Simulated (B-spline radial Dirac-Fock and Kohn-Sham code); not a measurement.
**The N6-O45O45 Auger spectrum of Cm⁵⁺**

System: Cm⁵⁺, 1s2 2s2 2p6 3s2 3p6 3d10 4s2 4p6 4d10 4f14 5s2 5p6 5d10 5f5 6s2 6p6, inside a Watson sphere of charge -5 and radius 2.7 Å (a model of the Madelung potential; inside it an electron's potential energy is raised by 26.7 eV).

The computed values come from a radial B-spline solver: relaxed Dirac-Fock hole states (ΔSCF) with Breit and QED corrections and a finite nucleus. The two-hole levels come from diagonalising the Coulomb interaction among the jj configurations; intensities are independent-particle Coulomb rates. Kinetic energies are from the vacuum level. Correlation energy is missing from these numbers. Open outer shells are spectators and are not coupled to the holes.

```
kinetic energy (eV)  J  leading jj holes (weight)  leading LS term (weight)  intensity (%)
              161.7  0                O4O4 (0.97)                ¹S0 (0.57)            8.5
              167.5  2                O4O4 (0.99)                ³F2 (0.56)           21.0
              176.3  4                O4O5 (0.99)                ¹G4 (0.89)           45.8
              176.8  1                O4O5 (1.00)                ³P1 (1.00)            1.4
              177.8  2                O4O5 (0.98)                ³P2 (0.51)            3.7
              179.9  3                O4O5 (1.00)                ³F3 (1.00)            8.4
              184.3  0                O5O5 (0.97)                ³P0 (0.57)            0.6
              188.6  2                O5O5 (1.00)                ¹D2 (0.49)            6.5
              190.6  4                O5O5 (0.99)                ³F4 (0.89)            4.0
```

The strongest line, by its leading LS label ¹G4, lies at 176.3 eV. The mean weight of the leading component is 0.99 in jj and 0.72 in LS coupling, so jj labels describe these levels better.
